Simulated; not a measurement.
The lutetium ion Lu2+, 69 electrons, occupied as [Kr] 4d10 4f14 5s1.5 5p6 6s1.5 (fractional occupations, a model configuration).

All-electron calculation, scalar-relativistic Kohn-Sham, PBE, spin-polarised, spherical densities, finite nucleus; open shells are filled with parallel spins first (spin-orbit coupling, left out, can overturn this in heavy ions); Fermi nuclear charge, rms radius 5.37 fm. Program: a radial shooting solver on a logarithmic mesh with Libxc functionals.

Energy parts (eV):
total: -396187.48
kinetic: 432778.29
electron-nucleus: -974790.61
Hartree: 153974.02
exchange-correlation: -8149.18

Orbitals (lengths in bohr, moments of r in powers of bohr; r(max) is where P^2 peaks; r(90%) holds 90 % of the orbital's charge):
orbital  occ.  eigenvalue (eV)      <r>  r(90%)   r(max)
1s up       1        -63246.91  0.01932  0.0351  0.01214
1s down     1        -63246.83  0.01932  0.0351  0.01214
2s up       1        -10784.23  0.08184   0.127  0.06931
2s down     1        -10784.19  0.08184   0.127  0.06931
2p up       3        -9491.604  0.07292   0.119  0.05660
2p down     3        -9491.559  0.07292   0.119  0.05660
3s up       1        -2460.011   0.2126   0.312   0.1957
3s down     1        -2459.972   0.2126   0.312   0.1957
3p up       3        -2071.943   0.2123   0.318   0.1931
3p down     3        -2071.902   0.2123   0.317   0.1931
3d up       5        -1605.621   0.1925   0.299   0.1574
3d down     5        -1605.580   0.1925   0.299   0.1574
4s up       1        -506.5167   0.4781   0.687   0.4462
4s down     1        -506.4447   0.4781   0.687   0.4462
4p up       3        -379.1954   0.5080   0.739   0.4672
4p down     3        -379.1128   0.5079   0.739   0.4672
4d up       5        -212.9860   0.5478   0.824   0.4810
4d down     5        -212.8685   0.5476   0.823   0.4810
5s up       1         -81.9251    1.161    1.67    1.040
5s down   0.5         -81.3654    1.161    1.67    1.040
5p up       3         -51.9304    1.362    1.99    1.186
5p down     3         -51.3937    1.363    2.00    1.187
4f up       7         -30.6257   0.7131    1.22   0.4690
4f down     7         -30.3893   0.7109    1.22   0.4688
6s up       1         -18.8566    2.975    4.26    2.685
5d up       0         -18.8375    2.082    3.22    1.644
6s down   0.5         -18.3512    2.983    4.28    2.683
5d down     0         -18.3434    2.083    3.22    1.644
6p up       0         -13.1807    3.655    5.25    3.291
6p down     0         -12.7185    3.687    5.30    3.311

The highest occupied level is 6s down at -18.351 eV. The configuration is held as typed, so some empty levels lie below it. The electron density at the nucleus is 1.177e+06 e/bohr^3 (large components only). The spin density at the nucleus is 333.4 e/bohr^3 (1s 1.1, 2s 0.4, 3s 0.2, 4s 0.0, 5s 291.3, 6s 40.4). The density falls to 0.001 e/bohr^3 at r = 4.22 bohr. Spin moment in Bohr magnetons: 1.

The run behind this took 0.44 s of wall time on one thread (processor not recorded).
